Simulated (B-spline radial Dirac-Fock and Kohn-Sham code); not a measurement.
Elastic scattering of 36.6 keV electrons by neutral tennessine

Method: relativistic (Dirac) partial waves in the static field of the Dirac-Fock atom with Furness-McCarthy exchange, without polarisation or absorption potentials. Computed with a radial B-spline solver.

Input file task.json (cfg lists n, l and occupation; rrms is the nuclear radius in fm):

```json
{"items": [{
  "Z": 117,
  "q": 0,
  "cfg": [[1, 0, 2], [2, 0, 2], [2, 1, 6], [3, 0, 2], [3, 1, 6], [3, 2, 10], [4, 0, 2], [4, 1, 6], [4, 2, 10], [4, 3, 14], [5, 0, 2], [5, 1, 6], [5, 2, 10], [5, 3, 14], [6, 0, 2], [6, 1, 6], [6, 2, 10], [7, 0, 2], [7, 1, 5]],
  "A": 294,
  "rrms": 6.1289,
  "do": "elastic",
  "energies": [[36600.0, 0]],
  "theta": [5, 10, 15, 20, 25, 30, 35, 40, 45, 50, 55, 60, 65, 70, 75, 80, 85, 90, 95, 100, 105, 110, 115, 120, 125, 130, 135, 140, 145, 150, 155, 160, 165, 170, 175]
}]}
```

Run with: `python xray2_run.py task.json out`

```tsv
θ (°)	dσ/dΩ (a₀²/sr)	Sherman function
5	10.7	0.000
10	1.30	0.002
15	0.379	0.009
20	0.154	0.011
25	0.0791	-0.002
30	0.0468	-0.027
35	0.0300	-0.057
40	0.0203	-0.076
45	0.0142	-0.075
50	0.0101	-0.043
55	0.00740	0.021
60	0.00550	0.114
65	0.00415	0.226
70	0.00318	0.341
75	0.00249	0.436
80	0.00199	0.484
85	0.00163	0.461
90	0.00140	0.350
95	0.00125	0.157
100	0.00118	-0.084
105	0.00117	-0.323
110	0.00121	-0.518
115	0.00129	-0.647
120	0.00140	-0.710
125	0.00154	-0.722
130	0.00169	-0.697
135	0.00185	-0.648
140	0.00201	-0.585
145	0.00217	-0.514
150	0.00231	-0.440
155	0.00244	-0.366
160	0.00255	-0.291
165	0.00265	-0.217
170	0.00271	-0.144
175	0.00275	-0.072
```

The total elastic cross section is 2.29 a₀², the first transport cross section 0.0418 a₀² and the second, weighted with (3/2) sin²θ, 0.0748 a₀². The mean deflection is ⟨1 − cos θ⟩ = 0.0183, and 0.45 % of the collisions scatter beyond 90°.

On this grid of angles the cross section has a minimum near 105°.
